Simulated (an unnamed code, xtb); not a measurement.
One start, two levels: H6O3Si2 (intended: SMILES O[Si](O)(O)[SiH3]), torsions set: H6-O1-Si2-Si5 = 0 deg, Si5-Si2-O3-H7 = 120 deg, Si5-Si2-O4-H8 = 60 deg.

```xyz
11

O      1.8852     0.3684     0.6549
Si     0.5526    -0.4100    -0.0960
O      0.8273    -0.4990    -1.7884
O      0.3819    -1.9943     0.5439
Si    -1.3095     0.7624     0.2980
H      1.4962     1.1678     1.0913
H      1.7106    -0.0720    -1.9236
H     -0.3986    -2.3758     0.0687
H     -1.5377     0.8409     1.7483
H     -1.1580     2.1177    -0.2516
H     -2.4500     0.0938    -0.3455
```
Charge 0, spin multiplicity 1.

With GFN2-xTB (xtb) the first stationary point (minimum) lies 17.8 kcal/mol below the start; the intended bonds are there; point group C3.

**Question.** What does PBE0/def2-TZVP, restricted as run in the unnamed code give from the same start?

**Answer.** The same connectivity: the first stationary point (minimum) lies 14.0 kcal/mol below the start; the intended bonds are there; point group C1.
Bond lengths (Å): O1–Si2 1.647, O1–H6 0.958, Si2–O3 1.639, Si2–O4 1.635, Si2–Si5 2.340, O3–H7 0.959, O4–H8 0.960, Si5–H9 1.490, Si5–H10 1.489, Si5–H11 1.486; angles (°): Si2–O1–H6 117.9, O1–Si2–O3 104.2, O1–Si2–O4 113.6, O1–Si2–Si5 111.7, O3–Si2–O4 108.5, O3–Si2–Si5 113.7, O4–Si2–Si5 105.3, Si2–O3–H7 116.3, Si2–O4–H8 117.5, Si2–Si5–H9 110.3, Si2–Si5–H10 109.8, Si2–Si5–H11 111.5, H9–Si5–H10 107.8, H9–Si5–H11 108.6 (the first ones only).  Bonds are judged by distance (1.2 times the sum of covalent radii, 1.32 for bridging hydrogen, 1.5 where pieces are held stiffly; atoms across a flat four-ring of two O, N, S or halogen bridges, and doubly bridged s-block atoms, are not joined).
